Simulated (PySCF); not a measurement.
Isomers of C6H14Ge, mass 160.031 u with the commonest isotopes. The calculation used PBE0-D3(BJ)/def2-SVP geometry optimisation, gas phase in PySCF 2.14.0. One conformer each, none proved a minimum here; rigid rotors.

**Question.** Order these by rotational constant B, largest first.
A. `[CH2:1]=[C:2]([CH3:3])[GeH2:4][CH:5]([CH3:6])[CH3:7]` with C1–C2–Ge4–C5 -113°, C2–Ge4–C5–C6 57°
B. `[CH3:1][CH:2]([CH3:3])[CH:4]1[CH2:5][GeH2:6][CH2:7]1` with C1–C2–C4–C5 -177°, C2–C4–C5–Ge6 148°, C4–C5–Ge6–C7 -17°, C5–Ge6–C7–C4 17°, C2–C4–C7–Ge6 -148°
C. `[CH3:1][C@H:2]1[CH2:3][CH2:4][CH2:5][CH2:6][GeH2:7]1` with C1–C2–C3–C4 -179°, C2–C3–C4–C5 -68°, C3–C4–C5–C6 67°, C4–C5–C6–Ge7 -55°
D. `[CH3:1][CH:2]1[CH2:3][CH2:4][GeH2:5][CH2:6][CH2:7]1` with C1–C2–C3–C4 170°, C2–C3–C4–Ge5 56°, C3–C4–Ge5–C6 -43°, C4–Ge5–C6–C7 42°
E. `[CH2:1]=[C:2]([CH3:3])[C@@H:4]([CH3:5])[CH2:6][GeH3:7]` with C1–C2–C4–C5 120°, C2–C4–C6–Ge7 52°

**Answer.** C (1831 MHz), D (1154 MHz), A (1123 MHz), E (1019 MHz), B (868.3 MHz).

**Question.** Order these by radius of gyration √(Σ m r²/M), largest first.
A. `[CH2:1]=[C:2]([CH3:3])[GeH2:4][CH:5]([CH3:6])[CH3:7]` with C1–C2–Ge4–C5 -113°, C2–Ge4–C5–C6 57°
B. `[CH2:1]=[C:2]([CH3:3])[C@@H:4]([CH3:5])[CH2:6][GeH3:7]` with C1–C2–C4–C5 120°, C2–C4–C6–Ge7 52°
C. `[CH3:1][CH:2]([CH3:3])[CH:4]1[CH2:5][GeH2:6][CH2:7]1` with C1–C2–C4–C5 -177°, C2–C4–C5–Ge6 148°, C4–C5–Ge6–C7 -17°, C5–Ge6–C7–C4 17°, C2–C4–C7–Ge6 -148°
D. `[CH3:1][C@H:2]1[CH2:3][CH2:4][CH2:5][CH2:6][GeH2:7]1` with C1–C2–C3–C4 -179°, C2–C3–C4–C5 -68°, C3–C4–C5–C6 67°, C4–C5–C6–Ge7 -55°

**Answer.** C (2.068 Å), B (2.001 Å), A (1.874 Å), D (1.756 Å).

**Question.** Order these by dipole moment, largest first.
A. `[CH3:1][CH:2]([CH3:3])[CH:4]1[CH2:5][GeH2:6][CH2:7]1` with C1–C2–C4–C5 -177°, C2–C4–C5–Ge6 148°, C4–C5–Ge6–C7 -17°, C5–Ge6–C7–C4 17°, C2–C4–C7–Ge6 -148°
B. `[CH2:1]=[C:2]([CH3:3])[C@@H:4]([CH3:5])[CH2:6][GeH3:7]` with C1–C2–C4–C5 120°, C2–C4–C6–Ge7 52°
C. `[CH2:1]=[C:2]([CH3:3])[GeH2:4][CH:5]([CH3:6])[CH3:7]` with C1–C2–Ge4–C5 -113°, C2–Ge4–C5–C6 57°

**Answer.** B (1.12 D), C (0.86 D), A (0.41 D).

| SMILES | point group | Ia (u·Å²) | Ib (u·Å²) | Ic (u·Å²) | κ | μa (D) | μb (D) | μc (D) |
| --- | --- | --- | --- | --- | --- | --- | --- | --- |
| C=[C](C)[GeH2][CH](C)C | C1 | 180.80 | 450.10 | 492.78 | -0.89 | 0.09 | 0.71 | 0.48 |
| C[C@H]1CCC[CH2][GeH2]1 | C1 | 236.90 | 275.99 | 474.43 | 0.43 | 0.50 | 0.54 | 0.29 |
| CC(C)C1[CH2][GeH2][CH2]1 | – | 118.28 | 582.06 | 668.14 | -0.94 | 0.39 | 0.00 | 0.11 |
| C=C(C)[C@@H](C)[CH2][GeH3] | C1 | 205.32 | 495.96 | 580.59 | -0.81 | 0.83 | 0.66 | 0.36 |
| CC1C[CH2][GeH2][CH2]C1 | Cs | 146.66 | 437.93 | 545.73 | -0.82 | 0.69 | 0.01 | 0.31 |

Run times: 5 timed runs behind this (PBE0-D3(BJ)/def2-SVP geometry optimisation; inputs of 21 atoms) took 78 s to 3.5 min of wall time each (median 87 s), on one thread of various AMD EPYC, Arm Neoverse and Intel Xeon processors. The hosts were shared, so the times are rough.
